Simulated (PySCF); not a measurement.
NICS in rings of unrelated molecules.

Probes without a nucleus sit at each ring's centroid and 1 Å off its mean plane on both sides; NICS is minus the shielding there, NICSzz its component along the normal. Level: GIAO PBE0/pcSseg-1 (PySCF, non-relativistic, gas phase) on the GFN2-xTB geometries, one conformer each. Atom numbers follow the mapped SMILES.

**Question.** Order these rings by mean NICS(1)zz, lowest (most negative) first (ppm).
A. ring C6–C7–C8–C9–Si10 in `[F:1][C:2]([F:3])([F:4])[O:5][C@H:6]1[CH:7]=[CH:8][CH2:9][SiH2:10]1`
B. ring C2–C3–P4–C5–C6–C8 in `[CH3:1][c:2]1[cH:3][p:4][cH:5][c:6]([SiH3:7])[c:8]1[F:9]`
C. ring C1–C2–C3–C7–O8 in `[CH2:1]1[CH2:2][C@@H:3]([CH:4]2[CH2:5][CH2:6]2)[CH2:7][O:8]1`
D. ring C3–C7–N8 in `[N:1]#[C:2][C@@:3]1([CH:4]([F:5])[F:6])[CH:7]=[N:8]1`
E. ring C3–C4–C5–C6–C7–C8 in `[O:1]=[CH:2][CH:3]1[CH2:4][CH2:5][CH2:6][CH2:7][CH2:8]1`
F. ring C3–P4–C5–O6–C7 in `[CH2:1]=[CH:2][c:3]1[p:4][cH:5][o:6][c:7]1[N:8]([CH3:9])[CH3:10]`
G. ring C5–C6–C7–C8 in `[CH3:1][C@@H:2]([CH:3]=[O:4])[CH:5]1[CH2:6][CH2:7][CH2:8]1`

**Answer.** B (-25.6), D (-23.0), F (-19.4), C (-6.4), A (-1.5), E (3.1), G (4.8).

```
                    SMILES                                                      ring  NICS(0)  NICS(1)  NICS(1)zz  HOMA  rms pucker (Å)  ring atoms with four or more neighbours
        Cc1cpcc([SiH3])c1F         6-membered ring with P; formal bonds all aromatic     -8.6    -10.7      -25.6  0.95            0.00                                        0
      N#C[C@@]1(C(F)F)C=N1   3-membered ring with N; formal bonds 1 double, 2 single    -35.5    -10.4      -23.0     –            0.00                                        1
           C=Cc1pcoc1N(C)C   5-membered ring with O and P; formal bonds all aromatic     -9.9     -9.1      -19.4  0.42            0.01                                        0
       C1C[C@@H](C2CC2)CO1           5-membered ring with O; formal bonds all single     -7.8     -3.6       -6.4     –            0.16                                        4
FC(F)(F)O[C@H]1C=CC[SiH2]1  5-membered ring with Si; formal bonds 1 double, 4 single     -1.9     -3.1       -1.5     –            0.04                                        3
               O=CC1CCCCC1            6-membered carbocycle; formal bonds all single     -2.7     -2.5        3.1     –            0.24                                        6
        C[C@@H](C=O)C1CCC1            4-membered carbocycle; formal bonds all single      0.8      0.0        4.8     –            0.07                                        4
```

NICS(0) gives another order. The isotropic NICS(1) gives the same order. HOMA uses Krygowski's 1993 parameters; it is left out where a ring has a four-coordinate atom, a triple bond, no multiple bond or a kind of bond without parameters. NICS(1) and NICS(1)zz are means over the two faces.

Timing: 7 timed runs behind this (PBE0/pcSseg-1 NMR shielding; inputs of 10 to 20 atoms) needed 25 s to 2.2 min of wall time each (median 30 s), on one thread of various Arm Neoverse processors (where recorded). Some hosts were shared with other jobs, which can slow a run.
